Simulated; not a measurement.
The numbers below are computed, except where a source is named.
The dysprosium ion Dy+, configuration [Xe] 4f11 (not the ground configuration). Level of theory: Dirac Kohn-Sham, BP86, spin-unpolarised, spherical densities, point nucleus; open shells fill j = l - 1/2 first (a radial shooting solver on a logarithmic mesh with Libxc functionals).

Unscreened Slater integrals over Kohn-Sham orbitals (hartree). Large and small components are both included. Empty in this configuration: 6s1/2.

integral            value
F0(4f7/2,4f7/2)   0.98920
F2(4f7/2,4f7/2)   0.44145
F4(4f7/2,4f7/2)   0.27232
F6(4f7/2,4f7/2)   0.19471
F0(4f7/2,4f5/2)    1.0075
F2(4f7/2,4f5/2)   0.45140
F4(4f7/2,4f5/2)   0.27872
G2(4f7/2,4f5/2)   0.45036
G4(4f7/2,4f5/2)   0.27811
G6(4f7/2,4f5/2)   0.19892
F0(4f7/2,5p3/2)   0.65141
F2(4f7/2,5p3/2)   0.22387
G2(4f7/2,5p3/2)   0.13100
G4(4f7/2,5p3/2)  0.096438
F0(4f7/2,5p1/2)   0.68974
G4(4f7/2,5p1/2)   0.11056
F0(4f7/2,6s1/2)   0.29779
G3(4f7/2,6s1/2)  0.014942
F0(4f5/2,4f5/2)    1.0263
F2(4f5/2,4f5/2)   0.46179
F4(4f5/2,4f5/2)   0.28540
F0(4f5/2,5p3/2)   0.65857
F2(4f5/2,5p3/2)   0.22347
G2(4f5/2,5p3/2)   0.12793
G4(4f5/2,5p3/2)  0.094740
F0(4f5/2,5p1/2)   0.69784
G2(4f5/2,5p1/2)   0.14835
F0(4f5/2,6s1/2)   0.29899
G3(4f5/2,6s1/2)  0.013584
F0(5p3/2,5p3/2)   0.55724
F2(5p3/2,5p3/2)   0.29701
F0(5p3/2,5p1/2)   0.57706
G2(5p3/2,5p1/2)   0.30400
F0(5p3/2,6s1/2)   0.28730
G1(5p3/2,6s1/2)  0.024569
F0(5p1/2,5p1/2)   0.59973
F0(5p1/2,6s1/2)   0.28943
G1(5p1/2,6s1/2)  0.019500
F0(6s1/2,6s1/2)   0.23007

Cost: the calculation behind this needed 0.32 s of wall time on one thread (processor not recorded).
